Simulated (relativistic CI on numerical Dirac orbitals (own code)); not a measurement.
## Calculated levels, Am⁹¹⁺

Method of calculation: Dirac-Coulomb-Breit CI, separate exchange-only KLI orbitals for each configuration, model QED (radiative potential, 1s self-energy scaled to tabulated hydrogen-like ionisation energies), unscaled Slater integrals (own radial code, finite nucleus).

Configurations in the expansion (outside the closed core 1s2): 2s2, 2s 2p, 2p2, 2p 3s, 2p 3p, 2s 3s, 2s 3p, 2s 3d, 2s 4s, 2s 4p, 2s 4d, 2s 4f, 2s 5s, 2s 5p, 3s2, 2s 5d, 2s 5f, 2s 5g, 3s 3p, 3p2. Levels of other configurations are missing.

| No. | Configuration | Term | J | E (eV) | % | Next component (%) | Landé g |
| --- | --- | --- | --- | --- | --- | --- | --- |
| 1 | 2s2 | 1S | 0 | 0.0 | 99 | 1 2p2 3P |  |
| 2 | 2s 2p | 3P° | 0 | 277.4 | 100 |  |  |
| 3 | 2s 2p | 3P° | 1 | 318.3 | 68 | 32 1P° | 1.249 |
| 4 | 2p2 | 3P | 0 | 757.1 | 67 | 32 1S |  |
| 5 | 2s 2p | 3P° | 2 | 5112.3 | 100 |  | 1.431 |
| 6 | 2s 2p | 1P° | 1 | 5241.1 | 68 | 32 3P° | 1.104 |
| 7 | 2p2 | 3P | 1 | 5525.7 | 100 |  | 1.446 |
| 8 | 2p2 | 1D | 2 | 5541.2 | 66 | 34 3P | 1.099 |
| 9 | 2p2 | 3P | 2 | 10385.9 | 66 | 34 1D | 1.268 |
| 10 | 2p2 | 1S | 0 | 10482.6 | 67 | 33 3P |  |
| 11 | 2s 3s | 3S | 1 | 20137.6 | 100 |  | 1.936 |
| 12 | 2s 3s | 1S | 0 | 20192.8 | 99 |  |  |
| 13 | 2s 3p | 3P° | 1 | 20258.4 | 66 | 33 1P° | 1.268 |
| 14 | 2s 3p | 3P° | 0 | 20261.8 | 100 |  |  |
| 15 | 2p 3s | 3P° | 0 | 20470.1 | 100 |  |  |
| 16 | 2p 3s | 3P° | 1 | 20473.3 | 66 | 33 1P° | 1.270 |
| 17 | 2p 3p | 3D | 1 | 20539.3 | 74 | 22 1P | 0.600 |
| 18 | 2p 3p | 3P | 0 | 20628.4 | 67 | 33 1S |  |
| 19 | 2s 3p | 3P° | 2 | 21696.1 | 100 |  | 1.457 |
| 20 | 2s 3p | 1P° | 1 | 21706.2 | 67 | 33 3P° | 1.154 |
| 21 | 2s 3d | 3D | 1 | 21738.5 | 100 |  | 0.488 |
| 22 | 2s 3d | 3D | 2 | 21743.2 | 64 | 36 1D | 1.063 |
| 23 | 2p 3p | 3D | 2 | 22009.5 | 49 | 32 1D | 1.120 |
| 24 | 2p 3p | 3P | 1 | 22012.8 | 49 | 30 3S | 1.487 |
| 25 | 2s 3d | 3D | 3 | 22085.2 | 100 |  | 1.297 |
| 26 | 2s 3d | 1D | 2 | 22109.8 | 62 | 36 3D | 1.048 |
| 27 | 2p 3s | 3P° | 2 | 25356.0 | 100 |  | 1.444 |
| 28 | 2p 3s | 1P° | 1 | 25369.7 | 67 | 33 3P° | 1.097 |
| 29 | 2p 3p | 3D | 2 | 25460.5 | 49 | 33 1D | 1.112 |
| 30 | 2p 3p | 3P | 1 | 25460.9 | 51 | 29 3S | 1.428 |
| 31 | 2p 3p | 3D | 3 | 26876.0 | 100 |  | 1.288 |
| 32 | 2p 3p | 1P | 1 | 26876.5 | 54 | 37 3S | 1.308 |
| 33 | 2p 3p | 3P | 2 | 26921.7 | 66 | 34 1D | 1.286 |
| 34 | 2s 4s | 1S | 0 | 26931.2 | 60 | 27 2p 3p 1S |  |
| 35 | 2s 4s | 3S | 1 | 26934.6 | 98 | 1 2p 3p 1P | 1.930 |
| 36 | 2s 4p | 3P° | 1 | 26980.0 | 67 | 33 1P° | 1.278 |
| 37 | 2s 4p | 3P° | 0 | 26980.9 | 100 |  |  |
| 38 | 2p 3p | 1S | 0 | 26984.5 | 40 | 40 2s 4s 1S |  |
| 39 | 2s 4p | 3P° | 2 | 27577.1 | 100 |  | 1.466 |
| 40 | 2s 4p | 1P° | 1 | 27580.4 | 67 | 33 3P° | 1.170 |
| 41 | 2s 4d | 3D | 1 | 27593.7 | 100 |  | 0.503 |
| 42 | 2s 4d | 3D | 2 | 27595.7 | 63 | 37 1D | 1.070 |
| 43 | 2s 4d | 3D | 3 | 27741.9 | 100 |  | 1.306 |
| 44 | 2s 4d | 1D | 2 | 27749.9 | 63 | 37 3D | 1.060 |
| 45 | 2s 4f | 3F° | 3 | 27752.0 | 58 | 42 1F° | 1.021 |

Energies count from the lowest computed level; ° marks odd parity.

The mean weight of the leading LS term, summed over parents, in these 45 levels is 77 %, and that of the leading jj configuration (from the same eigenvectors) 98 %, so the LS labels are nominal.

At this charge energies of transitions that change n are usually good to better than 1 %, and those within a shell (Δn = 0) to a few per cent.

LS names give the leading component of a level, which can be under half, so a name can repeat, a term be missing and a line seem to break the LS rules.

Cost: the calculation behind this took 1.1 s on one thread (processor not recorded).
